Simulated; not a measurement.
The gradient vanishes at this geometry of C2H4Si.

```xyz
7

C      0.7281    -0.2051    -0.0054
Si    -1.0314     0.2906     0.0076
C      1.8998    -0.5352    -0.0141
H     -1.7962    -0.5673    -0.9450
H     -1.5846     0.1228     1.3839
H     -1.1478     1.7203    -0.4054
H      2.9322    -0.8261    -0.0217
```
Charge 0, spin multiplicity 1.

Q: A frequency calculation with PBE/def2-TZVP, restricted follows. What does it show?

A: Minimum. Modes (cm⁻¹): 224, 224, 623, 654, 654, 675 (the lowest ones).
